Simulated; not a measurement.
Relaxed structures of C$_{2}$H$_{5}$OSi (charge +1), closed shell (PBE0-D4/def2-TZVP; forces vanish, vibrations not checked; lower isomers may exist, and structures with a doubtful reference or unclear bonds are left out; Å). Program: an electronic-structure code. Basis: def2-TZVPP. Cores are frozen in the correlated methods.

(1) Rank them by CCSD(T) energy, lowest first, and give each one's height above the lowest. Links in brackets join atoms within 1.22 times the sum of their covalent radii (1.1 for two metals). (An estimate is asked for; the value comes from the calculation.)
A.
C₂H₅OSi ([CH2][O][CH][SiH2]), total charge +1
```
9
angstrom
C 0.5923 1.7709 -0.5348
O -0.1445 0.8336 -0.1531
C 0.2476 -0.4655 0.0465
Si -0.9358 -1.6164 0.5804
H 1.6475 1.5984 -0.7420
H 0.1124 2.7377 -0.6396
H 1.2961 -0.6650 -0.1534
H -2.3251 -1.1934 0.8098
H -0.4905 -3.0004 0.7862
```
B.
C₂H₅OSi ([OH2][C][CH][SiH2]), total charge +1
```
9
angstrom
C -0.3317 0.7259 -0.0373
O 0.6383 1.8240 -0.4070
C 0.3313 -0.4612 0.0395
Si -0.9031 -1.6067 0.5579
H 1.4956 1.6657 -0.8499
H 0.1921 2.6359 -0.6920
H 1.3830 -0.6890 -0.1378
H -2.2845 -1.1511 0.7585
H -0.5857 -3.0268 0.8018
```
C.
C₂H₅OSi ([CH2][O][SiH][CH2]), total charge +1
```
9
angstrom
C 0.5625 1.9104 -0.5591
O -0.0476 0.8963 -0.1896
C -0.9497 -1.6673 0.5949
Si 0.3806 -0.7678 0.0832
H 1.6288 1.8762 -0.8001
H -0.0045 2.8391 -0.6348
H 1.8079 -0.9370 -0.2118
H -1.9283 -1.2178 0.7223
H -0.8634 -2.7264 0.8122
```

T1 diagnostic: at most 0.023. The restricted Hartree–Fock reference is unstable towards an unrestricted one at one or more of these structures.

Results:

(1) By the calculation: C (0.0 kJ/mol), A (96.8 kJ/mol), B (205.7 kJ/mol). Heights count from the lowest.

For scale, one of the runs: CCSD(T)/def2-TZVPP, 205 basis functions, launched by `dft run in.yaml --threads 2 --pin off --events-out ev --progress --plain --max-ram 4352MiB`. Time: 45 s of wall clock on 2 CPU threads of an Intel Xeon; the host was shared. Peak host memory: 2.8 GiB.
